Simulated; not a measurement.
## A relaxation, step by step

CH7BO3, closed shell, PBE0-D4/def2-TZVP. Settings:

```yaml
hamiltonian: {xc: pbe0, dispersion: d4}
relax: {f_tol: 0.005, max_steps: 200}
```

Start, a step off a saddle point along its unstable mode:

```
12
angstrom
B -0.2317 -0.3402 0.2229
O 1.4933 -0.5081 -0.1745
O -0.3591 -0.5532 1.6171
O -0.8435 -1.3361 -0.5784
H 1.1232 0.1895 -0.4980
C -0.3021 1.1731 -0.3775
H 1.5230 -1.2530 -0.8088
H 0.3334 -0.1309 2.1344
H -1.4014 -1.8975 -0.0405
H 0.1930 1.9955 0.1699
H -0.1575 1.4013 -1.4576
H -1.3704 1.2595 -0.2090
```

| step | energy less the last (meV) | largest force component (eV/Å) |
| --- | --- | --- |
| 1 | 1816.9 | 8.445 |
| 6 | 144.2 | 0.352 |
| 11 | 86.8 | 0.207 |
| 16 (rejected trial) | 54.3 | 0.418 |
| 21 (rejected trial) | 36.0 | 0.160 |
| 26 | 19.5 | 0.274 |
| 31 | 12.6 | 0.051 |
| 36 | 11.7 | 0.024 |
| 41 (rejected trial) | 13.9 | 0.293 |
| 46 (rejected trial) | 24.7 | 0.617 |
| 51 (rejected trial) | 19.0 | 0.555 |
| 56 (rejected trial) | 8.2 | 0.189 |
| 61 | 4.5 | 0.084 |
| 66 | 1.6 | 0.086 |
| 71 | 0.3 | 0.026 |
| 76 | 0.0 | 0.004 |

Step 66, positions (Å) and forces (eV/Å):

```csv
atom,x,y,z,Fx,Fy,Fz
B1,-0.735,-0.222,0.571,0.013,0.003,-0.011
O2,2.436,-0.556,-1.159,-0.007,0.000,-0.086
O3,-1.550,-0.510,1.629,-0.013,0.011,0.011
O4,-0.130,-1.295,-0.035,0.000,-0.007,-0.003
H5,2.317,-0.542,-2.112,0.011,0.000,0.082
C6,-0.463,1.212,0.003,0.007,0.039,-0.041
H7,1.613,-0.925,-0.812,-0.008,0.001,0.003
H8,-1.945,0.267,2.029,0.000,-0.009,-0.007
H9,-0.364,-2.129,0.384,0.003,0.006,0.004
H10,0.599,1.339,-0.231,-0.063,-0.001,0.012
H11,-1.006,1.343,-0.942,0.036,-0.007,0.069
H12,-0.774,2.018,0.674,0.019,-0.036,-0.032
```

Last step (76):

B1  (-0.724, -0.221, 0.583)
O2  (2.450, -0.544, -1.227)
O3  (-1.644, -0.517, 1.550)
O4  (-0.033, -1.286, 0.062)
H5  (2.264, -0.598, -2.166)
C6  (-0.442, 1.216, 0.028)
H7  (1.664, -0.908, -0.796)
H8  (-2.101, 0.253, 1.891)
H9  (-0.290, -2.120, 0.468)
H10  (0.583, 1.307, -0.338)
H11  (-1.105, 1.417, -0.821)
H12  (-0.621, 2.001, 0.766)
(Å)

The run took about 50 s on 8 CPU threads of an AMD EPYC 9R45 (shared host).
